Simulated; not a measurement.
The same hydrogenolysis along the group C, Si, Ge.

Calculated with an electronic-structure code (gas phase, PBE0-D4/def2-TZVP geometries, no zero-point term in ΔE). CBS: MP2 limit from def2 TZ/QZ plus the TZ coupled-cluster correction, frozen cores. This one scheme is used for every species. DFT in def2-TZVPP. For Ge outer-core shells are correlated without core-valence functions, which leaves a few kJ/mol of doubt a bond. Scalar relativity is left out up to krypton. One conformer a species, not always the lowest.

```tsv
reaction	CCSD(T)/CBS(def2) (kJ/mol)
`CC(O)O` + H₂ → ethanol + H₂O	?
`O[SiH](O)[SiH3]` + H₂ → `O[SiH2][SiH3]` + H₂O	89
`[OH][GeH]([OH])[GeH3]` + H₂ → `[OH][GeH2][GeH3]` + H₂O	19
```

Q: Fill in the missing values. (An estimate is asked.)

A: Computed: `CC(O)O` + H₂ → ethanol + H₂O: -55.4 kJ/mol.

Largest T1 diagnostic: 0.013, for `O[SiH](O)[SiH3]`.

Wall times of runs on species here: PBE0-D4/def2-TZVP vibrational analysis (7 runs), 0.15 s to 2 min each. They ran on 2 to 4 threads of AMD EPYC 7R13 or Arm Neoverse V1 (where recorded), plus one NVIDIA H100 GPU for one of the runs. Some shared hosts and GPUs; development build.
